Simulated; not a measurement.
Kinetic energies: the exact non-interacting value of the Kohn-Sham orbitals and orbital-free approximations, in hartree. Species: Sb4+ [Kr] 4d10 5s1; Tb4+ [Xe] 4f7; Rb4+ [Ar] 3d10 4s2 4p3; No [Rn] 5f14 7s2; Ho63+ [He] 2s2. Method: non-relativistic Kohn-Sham, r2SCAN, spin-polarised, spherical densities, point nucleus; meta-GGA in the generalised Kohn-Sham scheme; computed with a radial shooting solver on a logarithmic mesh with Libxc functionals. Every spin shell is full or empty, so the densities are truly spherical. Functionals are evaluated on that one density, not self-consistently.

functional         Sb4+     Tb4+     Rb4+       No    Ho63+
exact           6310.31  11223.9  2934.14  32789.1  5506.49
Thomas-Fermi     5978.9    10667   2763.5    31395   4884.4
von Weizsacker   2608.8   4279.7   1351.9    10696   4744.3
TF + vW/9        6268.8    11143   2913.7    32583   5411.5
TF + vW/5        6500.7    11523   3033.9    33534   5833.2
LC94             6315.6    11224   2935.9    32804   5415.1
APBEK            6318.9    11228   2938.1    32809   5417.0
revAPBEK         6330.1    11246   2944.3    32849   5457.4
Perdew 92        6269.3    11144   2914.0    32586   5412.6
Thakkar          6274.8    11143   2920.4    32517   5423.3
Pearson          6253.5    11122   2903.6    32542   5198.2
LKT              7515.4    13166   3570.1    37558   8127.2
DePristo-Kress   6305.3    11202   2932.4    32727   5354.2
Ernzerhof        6286.3    11170   2923.7    32644   5516.4

Timing: 5 timed runs behind this took 0.15 to 0.72 s of wall time each (median 0.43 s), on one thread (processor not recorded).
